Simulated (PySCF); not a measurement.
## HfB3H8N3O4

The system: HfB3H8N3O4, a molecule; neutral, singlet. The structure, one conformer, was relaxed in the gas phase by PBE0-D3(BJ)/def2-SVP. No frequency run checks that it is a minimum.

SMILES: [OH][Hf]([OH])([OH])[O]B1NBNBN1

| atom | x (Å) | y (Å) | z (Å) |
| --- | --- | --- | --- |
| N1 | 0.960 | -1.328 | -0.735 |
| B2 | 0.737 | -2.538 | -1.446 |
| N3 | -0.617 | -2.909 | -1.714 |
| B4 | -1.726 | -2.110 | -1.299 |
| N5 | -1.445 | -0.910 | -0.591 |
| B6 | -0.108 | -0.476 | -0.286 |
| O7 | 0.133 | 0.679 | 0.396 |
| Hf8 | 0.494 | 2.332 | 1.380 |
| O9 | -0.252 | 3.814 | 0.397 |
| O10 | -0.326 | 2.202 | 3.119 |
| O11 | 2.405 | 2.540 | 1.556 |
| H12 | 1.909 | -1.039 | -0.535 |
| H13 | 1.660 | -3.233 | -1.811 |
| H14 | -0.796 | -3.766 | -2.218 |
| H15 | -2.865 | -2.445 | -1.540 |
| H16 | -2.212 | -0.324 | -0.286 |
| H17 | -0.612 | 4.588 | -0.026 |
| H18 | -0.693 | 2.191 | 3.999 |
| H19 | 3.333 | 2.730 | 1.667 |

Shieldings: GIAO PBE0/pcSseg-1, def2-SVP on Hf; none for Hf. Shifts are against computed references at the same level: H TMS (σ 31.27 ppm). Core levels by delta-SCF with SCAN, pcX-2 on the ionised atom and pcseg-1 elsewhere (x2c-SVPall past Kr), spin-free X2C; from the vacuum level, for chosen atoms.

Problem. Give the NMR and core-level values of the distinct atoms.

Solution. 
| atoms | bonded to | σ (ppm) | δ (ppm) | core level (eV) |
| --- | --- | --- | --- | --- |
| N1 | 2 B + 1 H | 137.9 | - | 1s 404.10 |
| B2 | 2 N + 1 H | 72.3 | - | 1s 195.36 |
| N3 | 2 B + 1 H | 126.7 | - | - |
| B4 | 2 N + 1 H | 72.3 | - | - |
| N5 | 2 B + 1 H | 137.3 | - | 1s 404.10 |
| B6 | 2 N + 1 O | 81.0 | - | 1s 196.28 |
| O7 | 1 B + 1 Hf | 101.7 | - | 1s 536.91 |
| O9 O10 | 1 Hf + 1 H | 186.5 | - | - |
| O11 | 1 Hf + 1 H | 189.4 | - | - |
| H12 | 1 N | 26.69 | 4.58 | - |
| H13 | 1 B | 26.61 | 4.66 | - |
| H14 | 1 N | 26.17 | 5.10 | - |
| H15 | 1 B | 26.61 | 4.66 | - |
| H16 | 1 N | 26.75 | 4.52 | - |
| H17 | 1 O | 29.09 | 2.18 | - |
| H18 | 1 O | 29.09 | 2.18 | - |
| H19 | 1 O | 29.07 | 2.20 | - |

Values are those of this one static structure; atoms that internal rotation interchanges would show their mean in an NMR spectrum.

The core-hole state of B2 is spin-contaminated (⟨S²⟩ 0.81 against 0.75 for a pure doublet), so that value and differences from it are less sure.

Problem. By CAM-B3LYP/def2-SVPD (TDDFT singlets, Tamm-Dancoff triplets, ionisation by delta-SCF), where does absorption start, and what does vertical ionisation take?

Solution. The lowest singlet lies at 6.90 eV (f 0.001), the strongest of the first 6 at 6.92 eV (f 0.024), the lowest triplet at 6.41 eV; vertical ionisation takes 9.50 eV.

Shieldings and excitations lack spin-orbit coupling, which matters at and next to atoms heavier than Zn. Atoms past Kr carry effective core potentials, except in core-level runs.

The 3 runs behind this took 21 min in all, one thread each of Intel Xeon Platinum 8175M on a shared host, launched as `OMP_NUM_THREADS=1 python cluster_run.py task.json out`.
